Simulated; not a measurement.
Born–Oppenheimer molecular dynamics of C₃H₆FIn (11 atoms, charge 0, multiplicity 1). It goes on from the last frame of an earlier run, with new velocities.

These are results of an electronic-structure code, RKS r2SCANh-D4/def2-SVP, not measurements.

```yaml
ensemble: NVT, Nosé–Hoover chain
time_step: 1 fs
steps_asked: 150
set_temperature: 300 K
thermostat: time constant 50 fs, chain length 1
seed: 716942
```

Frames 5 fs apart, positions in Å.

Velocities at 60.0 fs (Å/ps):

```
C 2.06 -2.69 -4.13
In 0.53 0.30 0.30
C -3.08 0.50 0.32
C 8.35 3.95 2.82
F -6.83 -1.75 1.98
H 22.62 6.15 -9.02
H -4.94 -12.41 -9.22
H -21.12 9.15 -20.76
H 0.49 -25.34 4.65
H 3.89 -7.98 -1.38
H -19.85 8.67 -24.35
```

```xyz
11
Properties=species:S:1:pos:R:3 time_fs=60.0 energy_less_start_eV=-0.013 T=283
C -1.882 0.377 0.355
In 0.082 0.587 1.081
C 1.648 0.179 -0.347
C 1.403 -0.689 -1.374
F 0.228 -1.181 -1.651
H -2.107 -0.680 0.311
H -2.016 0.764 -0.733
H -2.707 0.779 0.905
H 0.333 0.970 2.732
H 2.745 0.363 -0.108
H 2.160 -0.972 -2.095
11
Properties=species:S:1:pos:R:3 time_fs=65.0 energy_less_start_eV=0.012 T=257
C -1.883 0.372 0.320
In 0.085 0.589 1.083
C 1.638 0.170 -0.345
C 1.448 -0.657 -1.353
F 0.191 -1.190 -1.641
H -2.004 -0.748 0.260
H -1.992 0.665 -0.678
H -2.775 0.836 0.843
H 0.362 0.852 2.770
H 2.667 0.345 -0.173
H 2.092 -0.963 -2.215
11
Properties=species:S:1:pos:R:3 time_fs=70.0 energy_less_start_eV=0.028 T=238
C -1.904 0.357 0.290
In 0.087 0.590 1.085
C 1.630 0.152 -0.333
C 1.462 -0.637 -1.361
F 0.167 -1.191 -1.627
H -1.944 -0.731 0.265
H -1.913 0.648 -0.831
H -2.706 0.811 0.818
H 0.435 0.752 2.792
H 2.722 0.456 -0.240
H 2.070 -0.946 -2.184
11
Properties=species:S:1:pos:R:3 time_fs=75.0 energy_less_start_eV=-0.054 T=303
C -1.908 0.345 0.233
In 0.090 0.591 1.087
C 1.652 0.144 -0.309
C 1.419 -0.638 -1.388
F 0.164 -1.184 -1.607
H -1.974 -0.767 0.314
H -1.843 0.624 -0.773
H -2.731 0.803 0.861
H 0.527 0.678 2.758
H 2.628 0.573 -0.288
H 2.174 -0.952 -2.162
11
Properties=species:S:1:pos:R:3 time_fs=80.0 energy_less_start_eV=0.038 T=220
C -1.905 0.327 0.208
In 0.091 0.592 1.090
C 1.665 0.125 -0.312
C 1.365 -0.634 -1.401
F 0.177 -1.171 -1.587
H -2.049 -0.755 0.314
H -1.847 0.668 -0.888
H -2.683 0.776 0.769
H 0.618 0.649 2.723
H 2.646 0.686 -0.307
H 2.134 -0.942 -2.089
11
Properties=species:S:1:pos:R:3 time_fs=85.0 energy_less_start_eV=0.000 T=248
C -1.884 0.311 0.179
In 0.092 0.591 1.092
C 1.670 0.113 -0.336
C 1.343 -0.607 -1.379
F 0.184 -1.165 -1.569
H -2.123 -0.771 0.224
H -1.910 0.624 -0.829
H -2.738 0.864 0.702
H 0.685 0.677 2.723
H 2.610 0.614 -0.329
H 2.053 -0.970 -2.167
11
Properties=species:S:1:pos:R:3 time_fs=90.0 energy_less_start_eV=-0.015 T=259
C -1.875 0.304 0.176
In 0.092 0.589 1.093
C 1.658 0.127 -0.341
C 1.361 -0.592 -1.378
F 0.170 -1.167 -1.552
H -2.159 -0.763 0.134
H -1.915 0.603 -0.932
H -2.662 0.870 0.602
H 0.696 0.761 2.712
H 2.720 0.496 -0.348
H 1.942 -0.914 -2.229
11
Properties=species:S:1:pos:R:3 time_fs=95.0 energy_less_start_eV=-0.095 T=323
C -1.863 0.301 0.151
In 0.092 0.586 1.094
C 1.664 0.166 -0.323
C 1.376 -0.600 -1.404
F 0.142 -1.172 -1.535
H -2.162 -0.756 0.126
H -1.798 0.568 -0.885
H -2.692 0.914 0.640
H 0.647 0.893 2.684
H 2.725 0.371 -0.328
H 1.980 -0.811 -2.319
11
Properties=species:S:1:pos:R:3 time_fs=100.0 energy_less_start_eV=-0.013 T=253
C -1.860 0.307 0.141
In 0.092 0.582 1.094
C 1.671 0.183 -0.330
C 1.379 -0.599 -1.418
F 0.121 -1.173 -1.520
H -2.137 -0.768 0.190
H -1.631 0.606 -0.928
H -2.619 0.862 0.621
H 0.566 1.064 2.684
H 2.769 0.376 -0.258
H 2.019 -0.738 -2.295
11
Properties=species:S:1:pos:R:3 time_fs=105.0 energy_less_start_eV=-0.106 T=329
C -1.837 0.308 0.128
In 0.092 0.577 1.094
C 1.681 0.168 -0.363
C 1.363 -0.579 -1.398
F 0.117 -1.167 -1.511
H -2.074 -0.748 0.222
H -1.587 0.610 -0.870
H -2.662 0.929 0.611
H 0.468 1.240 2.680
H 2.715 0.484 -0.216
H 2.012 -0.783 -2.266
11
Properties=species:S:1:pos:R:3 time_fs=110.0 energy_less_start_eV=-0.085 T=311
C -1.814 0.320 0.141
In 0.092 0.573 1.094
C 1.685 0.155 -0.371
C 1.336 -0.568 -1.387
F 0.127 -1.153 -1.505
H -2.043 -0.771 0.182
H -1.623 0.598 -0.936
H -2.602 0.924 0.504
H 0.368 1.374 2.616
H 2.662 0.643 -0.261
H 1.943 -0.896 -2.241
11
Properties=species:S:1:pos:R:3 time_fs=115.0 energy_less_start_eV=0.009 T=229
C -1.782 0.324 0.142
In 0.092 0.569 1.093
C 1.683 0.166 -0.338
C 1.314 -0.581 -1.405
F 0.135 -1.140 -1.497
H -2.064 -0.724 0.116
H -1.677 0.536 -0.924
H -2.661 0.960 0.490
H 0.292 1.458 2.537
H 2.632 0.719 -0.384
H 1.908 -0.967 -2.242
```

Of the whole run (150 fs, mean temperature of the second half 257 K): The conserved energy stayed within 0.69 meV per atom of its start (net change 0.022 meV per atom), so the integration is sound. The mean temperature of the second half is 14 % below the set value. A run of 0.15 ps of so small a system gives no equilibrium averages.

Time of the run: 16 min on 2 threads of Arm Neoverse N1, on a shared host, peak memory 0.24 GiB.
